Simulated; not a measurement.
The gradient vanishes at this geometry of GeH4 (point group Td).

```xyz
5

Ge     0.0000     0.0000     0.0000
H     -0.6224    -0.8635    -1.0992
H      0.5657    -0.9025     1.0985
H     -1.0699     0.9181     0.5947
H      1.1266     0.8480    -0.5941
```
Charge 0, spin multiplicity 1.

Question: A frequency calculation with r2SCAN/def2-TZVP, unrestricted follows. What does it show?

Answer: Minimum. Vibrational wavenumbers (cm⁻¹): 819, 819, 819, 931, 931, 2165 (the lowest ones). No other multiplicity that converged ends lower. At this point <S²> = 0.00.
